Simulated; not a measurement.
Ideal-gas functions of BClH3PSSe, SMILES `SP([SeH])BCl` at 800 K and 1 bar, from a frequency run at PBE0-D4/def2-TZVP.

Molar mass 191.29 g/mol, point group C1 (symmetry number 1), electronic degeneracy 1, moments of inertia 347.449, 417.85, 719.67 u Å². Harmonic wavenumbers (cm⁻¹, unscaled): 69, 88, 153, 186, 211, 270, 288, 369, 513, 652, 742, 753, 862, 878, 1064, 2433, 2665, 2699.

Use S(trans) = R[1.5 ln M + 2.5 ln T − 1.1517]; rotational temperatures θ = 24.2544 K / I; S(rot) = R[ln(√π/σ · √(T³/θAθBθC)) + 1.5]; for each mode x = 1.438777 ν̃/T, S = R[x/(eˣ − 1) − ln(1 − e⁻ˣ)] and H = RT x/(eˣ − 1); 1 cm⁻¹ = 0.0119627 kJ/mol; R = 8.31446 J/(mol·K).

Question: By hand: the entropy, in J/(mol·K).

Answer: Translation 194.9. Rotation: θ = 0.0698, 0.058, 0.0337 K, giving 137.6. Vibration, mode by mode: 25.67, 23.65, 19.07, 17.46, 16.42, 14.40, 13.88, 11.87, 9.27, 7.45, 6.51, 6.40, 5.45, 5.33, 4.08, 0.57, 0.40, 0.38, in all 188.3. Electronic 0.0. Sum 520.8 J/(mol·K).

Question: By hand: H − E and G − E in kJ/mol, counted from the electronic energy.

Answer: Zero-point energy ½ × 14895 × 0.0119627 = 89.1; thermal vibration 66.6; translation, rotation and pV give 4 RT = 26.6. H − E = 182.3 kJ/mol, and G − E = 182.3 − 800 × 520.8/1000 = -234.3 kJ/mol.

Vibration gives 36 % of the entropy, 49.3 J/(mol·K) of it from the modes under 150 cm⁻¹: soft modes count most, and the harmonic formula is weakest for them. The sum counts one conformer and one mirror image; others add a mixing term.

Wall-clock times of runs on this molecule (8 atoms): PBE0-D4/def2-TZVP relaxation, 59 s; PBE0-D4/def2-TZVP vibrational analysis, 3.2 min. They ran on 4 threads of Arm Neoverse V2. The hosts were shared, so the times are rough. The program was a development build.
